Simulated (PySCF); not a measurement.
**`CO/C(=C\Cl)C(=O)Cl`, C4H4Cl2O2**

Geometry:
| atom | x (Å) | y (Å) | z (Å) |
| --- | --- | --- | --- |
| C1 | -1.703 | -0.792 | -0.060 |
| O2 | -0.302 | -0.978 | -0.100 |
| C3 | 0.543 | 0.040 | 0.155 |
| C4 | 0.320 | 1.330 | 0.463 |
| Cl5 | -1.183 | 2.135 | 0.642 |
| C6 | 1.929 | -0.487 | 0.050 |
| O7 | 2.224 | -1.610 | -0.190 |
| Cl8 | 3.205 | 0.702 | 0.317 |
| H9 | -2.119 | -1.770 | -0.297 |
| H10 | -2.034 | -0.067 | -0.805 |
| H11 | -2.040 | -0.487 | 0.933 |
| H12 | 1.161 | 1.983 | 0.629 |

Computed with GIAO PBE0/6-311G** magnetisability, non-relativistic, IEF-PCM benzene in PySCF. Geometry: GFN2-xTB.

(1) How diamagnetic is it, and how anisotropic?

(2) Split it along the inertial axes a, b, c into diamagnetic and paramagnetic parts about the centre of mass, with the quadrupole moment.

Results:

(1) Isotropic -1233 × 10⁻³⁰ J/T², or -74.2 × 10⁻⁶ cm³/mol; principal values -1303, -1270, -1125 × 10⁻³⁰ J/T², anisotropy 164 × 10⁻³⁰ J/T² (root of half the summed squared differences of the principal values). The susceptibility is in cgs units.

(2) 
| axis | χ (10⁻⁶ cm³/mol) | diamagnetic (10⁻⁶ cm³/mol) | paramagnetic (10⁻⁶ cm³/mol) | summed x² of all electrons (Å²) | quadrupole Θ (D Å) |
| --- | --- | --- | --- | --- | --- |
| a | -76.9 | -640.1 | 563.2 | 284.3 | -2.53 |
| b | -69.3 | -1265.9 | 1196.6 | 136.8 | +1.21 |
| c | -76.5 | -1786.8 | 1710.3 | 14.0 | +1.32 |

Anisotropies 2χaa − χbb − χcc = -8.1 and 2χbb − χaa − χcc = +14.9 × 10⁻⁶ cm³/mol. Θ is traceless in Buckingham's convention.

Timing: the PySCF run behind this (12 atoms in its input) took 29 s (wall time) on one thread of Arm Neoverse V1, with a peak memory of 0.87 GiB. The host was shared with other jobs, which can slow a run.
